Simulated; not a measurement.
Question: The table gives one normalised radial function P(r) = r R(r) (large component) of Rg in [Rn] 5f14 6d9.5 7s1 7p0.5 (r in bohr). All-electron calculation, Dirac Kohn-Sham, PBEsol, spin-unpolarised, spherical densities, finite nucleus; open shells are shared between the two j in proportion to 2j + 1; Fermi nuclear charge, rms radius 6.05 fm (estimated from 0.836 A^(1/3) + 0.57 fm). Program: a radial shooting solver on a logarithmic mesh with Libxc functionals.

r           P
0.001473   0.0058
0.002062   0.0104
0.002885   0.0184
0.004037   0.0317
0.005649   0.0533
0.007905   0.0861
0.01115    0.1322
0.0156     0.1834
0.02184    0.2202
0.03056    0.2016
0.04276    0.0816
0.05983   -0.1320
0.08372   -0.2949
0.1181    -0.1623
0.1653     0.2438
0.2313     0.3844
0.3236    -0.1302
0.4528    -0.5868
0.6337    -0.0818
0.8939     0.8368
1.251      1.0412
1.75       0.6156
2.449      0.2015
3.427      0.0348
4.796      0.0027
6.765      0.0001
9.467      0.0000
13.25      0.0000
18.54      0.0000

Which n and l does it have? It may be an empty orbital.

Answer: n = 6, l = 1: the number of nodes gives n - l - 1 = 4, the rise at small r points to l (this Dirac orbital starts outside the nucleus as r^gamma with gamma = sqrt((l + 1)^2 - (Z/c)^2) = 1.83; the j = 3/2 orbital of l + 1 starts with the same power, but with a smaller coefficient, and then steepens), and the extent must fit the shell. The curve is that of 6p3/2; the two j differ most near the nucleus, where j = l - 1/2 has the larger amplitude, and in heavy atoms j = l - 1/2 is also the more compact. 6p3/2: eigenvalue -50.146 eV, 4 radial nodes at r = 0.0491, 0.136, 0.304, 0.653 bohr, <r> = 1.26 bohr, 90 % of the charge inside 1.81 bohr.

Cost: the calculation behind this took 0.23 s on one thread (processor not recorded).
